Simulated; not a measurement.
The numbers below are computed, except where a source is named.
Task: Species: the neptunium ion Np15+. Configuration: [Xe] 4f14 5d10. Level of theory: scalar-relativistic Kohn-Sham, PBEsol, spin-polarised, spherical densities, finite nucleus; Fermi nuclear charge, rms radius 5.7436 fm (a radial shooting solver on a logarithmic mesh with Libxc functionals). Some entries of the table are withheld. Estimate them.

| orbital | occ. | eigenvalue (hartree) | <r^2> (bohr^2) |
|---|---|---|---|
| 1s | 2 | -4382.291 | 0.0002542 |
| 2s | 2 | (1) | 0.003791 |
| 2p | 6 | -689.7975 | 0.003406 |
| 3s | 2 | (2) | (3) |
| 3p | 6 | -178.6224 | 0.02611 |
| 3d | 10 | -145.1822 | 0.02176 |
| 4s | 2 | -62.83753 | 0.1116 |
| 4p | 6 | -50.06858 | 0.1305 |
| 4d | 10 | -37.37682 | 0.1420 |
| 4f | 14 | -24.00799 | (4) |
| 5s | 2 | -21.14097 | 0.4658 |
| 5p | 6 | -17.07605 | 0.5806 |
| 5d | 10 | -12.76611 | 0.7518 |

Result: 
(1) 2s eigenvalue (hartree): -830.6898
(2) 3s eigenvalue (hartree): -217.6544
(3) 3s <r^2> (bohr^2): 0.02427
(4) 4f <r^2> (bohr^2): 0.1397

Run time: the calculation behind this took 0.26 s of wall time on one thread (processor not recorded).
